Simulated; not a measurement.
Results of a calculation; reference values are marked as such.
Rg, 111 electrons, occupied as [Rn] 5f14 6d10 7s1 (a chosen configuration; the ground configuration is not known). Level of theory: Dirac Kohn-Sham, B86b exchange with PBE correlation, spin-unpolarised, spherical densities, finite nucleus; Fermi nuclear charge, rms radius 6.05 fm (estimated from 0.836 A^(1/3) + 0.57 fm) (a radial shooting solver on a logarithmic mesh with Libxc functionals).

Normalised radial functions P(r) = r R(r) (large component), r in bohr:

r,6p3/2,7s1/2
0.0007229,0.0017,0.0412
0.0009876,0.0029,0.0477
0.001349,0.0050,0.0541
0.001843,0.0086,0.0598
0.002518,0.0146,0.0636
0.00344,0.0244,0.0638
0.0047,0.0402,0.0580
0.006421,0.0641,0.0436
0.008772,0.0984,0.0182
0.01198,0.1425,-0.0176
0.01637,0.1896,-0.0579
0.02237,0.2205,-0.0872
0.03056,0.2008,-0.0823
0.04174,0.0936,-0.0247
0.05703,-0.0991,0.0695
0.07791,-0.2757,0.1260
0.1064,-0.2430,0.0552
0.1454,0.0818,-0.1113
0.1986,0.3962,-0.1579
0.2714,0.2042,0.0508
0.3708,-0.3921,0.2359
0.5065,-0.5308,0.0350
0.692,0.1697,-0.3121
0.9453,0.9318,-0.2507
1.291,1.0169,0.2261
1.764,0.6052,0.6416
2.41,0.2180,0.7010
3.293,0.0460,0.4898
4.499,0.0050,0.2337
6.146,0.0002,0.0733
8.396,0.0000,0.0135

6p3/2: eigenvalue -48.170 eV, 4 radial nodes at r = 0.0491, 0.136, 0.304, 0.652 bohr, <r> = 1.27 bohr, 90 % of the charge inside 1.82 bohr. 7s1/2: eigenvalue -8.410 eV, 6 radial nodes at r = 0.0104, 0.0455, 0.119, 0.256, 0.521, 1.13 bohr, <r> = 2.58 bohr, 90 % of the charge inside 3.81 bohr.

Run time: the calculation behind this needed 0.28 s of wall time on one thread (processor not recorded).
